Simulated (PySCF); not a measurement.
C2H8SSi.
Structure used (PBE0-D3(BJ)/def2-SVP), in Å, numbered top down from 1:
```
atom  x, y, z in Å
C1    -2.1703    0.1920   -0.1124
Si2   -0.4008   -0.4075   -0.2337
S3     0.8460    1.0832    0.6731
C4     2.4709    0.2815    0.4860
H5    -2.8602   -0.5539   -0.5361
H6    -2.3014    1.1356   -0.6631
H7    -2.4484    0.3616    0.9388
H8    -0.0001   -0.6212   -1.6616
H9    -0.2215   -1.7170    0.4721
H10    2.5118   -0.6736    1.0293
H11    3.2153    0.9641    0.9183
H12    2.7190    0.1163   -0.5725
```

Jobs on this species (12 atoms, 50 electrons) with PySCF (density fitting). Hardware of each: one thread of an Arm Neoverse N1, shared host. Other jobs ran on the host; a repeat could differ by tens of per cent or more. Peak memory is the resident size of the whole Python process, interpreter and libraries included.

```json
{"level and settings": "PBE0-D3(BJ)/def2-SVP, grid level 1", "work": "geometry optimisation from a GFN2-xTB start shaken at random", "basis functions": "104", "SCF cycles": "?", "wall time": "?", "peak memory": "?"}
{"level and settings": "delta-SCF UKS HF, pcX-2 on the ionised atom, pcseg-1 elsewhere, spin-free X2C", "work": "ΔSCF core ionisation, 6 holes", "basis functions": "146", "SCF cycles": "?", "wall time": "?", "peak memory": "?"}
{"level and settings": "delta-SCF UKS SCAN, pcX-1 on the ionised atom, pcseg-1 elsewhere, spin-free X2C", "work": "ΔSCF core ionisation, 6 holes", "basis functions": "126", "SCF cycles": "85", "wall time": "39 s", "peak memory": "0.47 GiB"}
{"level and settings": "delta-SCF UKS SCAN, pcX-2 on the ionised atom, pcseg-1 elsewhere, spin-free X2C", "work": "ΔSCF core ionisation, 6 holes", "basis functions": "146", "SCF cycles": "84", "wall time": "48 s", "peak memory": "0.47 GiB"}
{"level and settings": "delta-SCF UKS PBE, pcX-2 on the ionised atom, pcseg-1 elsewhere, spin-free X2C", "work": "ΔSCF core ionisation, 6 holes", "basis functions": "146", "SCF cycles": "82", "wall time": "33 s", "peak memory": "0.47 GiB"}
{"level and settings": "delta-SCF UKS SCAN, pcX-2 on the ionised atom, pcseg-1 elsewhere, non-relativistic", "work": "ΔSCF core ionisation, 6 holes", "basis functions": "146", "SCF cycles": "83", "wall time": "46 s", "peak memory": "0.53 GiB"}
{"level and settings": "delta-SCF UKS B3LYP, pcX-2 on the ionised atom, pcseg-1 elsewhere, spin-free X2C", "work": "ΔSCF core ionisation, 6 holes", "basis functions": "146", "SCF cycles": "77", "wall time": "62 s", "peak memory": "0.55 GiB"}
{"level and settings": "delta-SCF UKS PBE0, pcX-2 on the ionised atom, pcseg-1 elsewhere, spin-free X2C", "work": "ΔSCF core ionisation, 6 holes", "basis functions": "146", "SCF cycles": "74", "wall time": "59 s", "peak memory": "0.60 GiB"}
{"level and settings": "delta-SCF UKS SCAN, def2-TZVP on the ionised atom, pcseg-1 elsewhere, spin-free X2C", "work": "ΔSCF core ionisation, 6 holes", "basis functions": "123", "SCF cycles": "82", "wall time": "43 s", "peak memory": "0.47 GiB"}
```

Question: Fill in the missing figures.

Answer: 
- PBE0-D3(BJ)/def2-SVP, grid level 1; geometry optimisation from a GFN2-xTB start shaken at random: 53 s, 0.42 GiB, 52 SCF cycles
- delta-SCF UKS HF, pcX-2 on the ionised atom, pcseg-1 elsewhere, spin-free X2C; ΔSCF core ionisation, 6 holes: 34 s, 0.55 GiB, 76 SCF cycles

Question: What do all jobs in the table cost together?

Answer: About 7.0 min; the longest takes about 15 % of that, and about 1.9 times as long as the shortest.
